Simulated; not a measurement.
Numerical settings for the nobelium ion No2+, [Rn] 5f14. Method: Dirac Kohn-Sham, PBE, spin-unpolarised, spherical densities, point nucleus; computed with a radial shooting solver on a logarithmic mesh with Libxc functionals. The defaults (mesh step 0.008 in ln r, mesh end at 40 bohr or more with all orbitals vanishing there, Anderson mixing 0.5 over 9 steps, residual threshold near 1e-9 with the energy settled to 1e-9 hartree or 1e-11 of itself, here a cap of 84 iterations) give E = -36811.336 hartree and 5f7/2 at -19.656 eV in 16 iterations. Run on one thread of a shared host, so times are rough (Arm Neoverse N1): 0.3 s of CPU time, 0.3 s wall, 16 iterations on 2587 mesh points. Changes against that run (0 stands for a change within the tolerance of the run):

| setting | iterations | converged | E (mhartree) | e(5f7/2) (meV) | CPU (s) |
|---|---|---|---|---|---|
| mesh step in ln r 0.08 | 2 | no | diverged | - | 0.08 |
| mesh step in ln r 0.02 | 16 | yes | +0.00307 | 0 | 0.14 |
| mesh step in ln r 0.003 | 16 | yes | 0 | 0 | 0.75 |
| mesh end (bohr) 5 | 15 | yes | +4.72 | +177 | 0.27 |
| mesh end (bohr) 3 | 15 | yes | +625 | +6.65e+03 | 0.25 |
| residual threshold 0.001 | 9 | yes | +0.0222 | -60 | 0.21 |
| residual threshold 1e-16 | 84 | no | 0 | 0 | 0.75 |
| mixing 0.2 | 20 | yes | 0 | 0 | 0.37 |
| linear mixing, mixing 0.05 | 84 | no | +0.25 | -176 | 1.3 |
| linear mixing, mixing 0.8 | 84 | no | +7.03e+04 | +1.1e+04 | 2.8 |
| mixing history 3 | 20 | yes | 0 | 0 | 0.33 |
| iteration cap 2 | 2 | no | +6.22e+03 | -3.52e+04 | 0.06 |

Settings that end as converged yet miss the energy by more than 1 mhartree: mesh end (bohr) 5 (+0.00472 hartree); mesh end (bohr) 3 (+0.625 hartree). A mesh that ends early acts as a hard wall.
